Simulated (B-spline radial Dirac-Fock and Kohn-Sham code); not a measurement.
# Magnetic form factor of the 4d shell of Lr⁵⁹⁺

System: the Lr⁵⁹⁺ ion, [Kr] 4d8.

Level of theory: configuration-average Dirac-Fock orbitals; an atomic code on a B-spline grid. ⟨j_K⟩ is the integral of the 4d radial density with the spherical Bessel function j_K(4πsr), s = sin θ/λ.

```csv
s (Å⁻¹),⟨j0⟩,⟨j2⟩,⟨j4⟩
0,1.0000,0.0000,0.0000
0.05,0.9985,0.0006,0.0000
0.1,0.9940,0.0024,0.0000
0.15,0.9865,0.0054,0.0000
0.2,0.9760,0.0095,0.0000
0.25,0.9628,0.0148,0.0001
0.3,0.9468,0.0211,0.0002
0.35,0.9282,0.0283,0.0003
0.4,0.9071,0.0365,0.0005
0.45,0.8838,0.0454,0.0008
0.5,0.8583,0.0551,0.0012
0.6,0.8017,0.0761,0.0024
0.7,0.7390,0.0986,0.0042
0.8,0.6719,0.1216,0.0068
0.9,0.6022,0.1444,0.0104
1,0.5317,0.1659,0.0149
1.1,0.4619,0.1854,0.0205
1.2,0.3944,0.2023,0.0271
1.4,0.2709,0.2263,0.0429
1.6,0.1687,0.2356,0.0611
```

Radial moments of the shell: ⟨r²⟩ = 0.08215, ⟨r⁴⟩ = 0.009867, ⟨r⁶⟩ = 0.001552 in powers of bohr.

Values without a named source are computed, but for edge energies of neutral atoms, which are taken from tables.
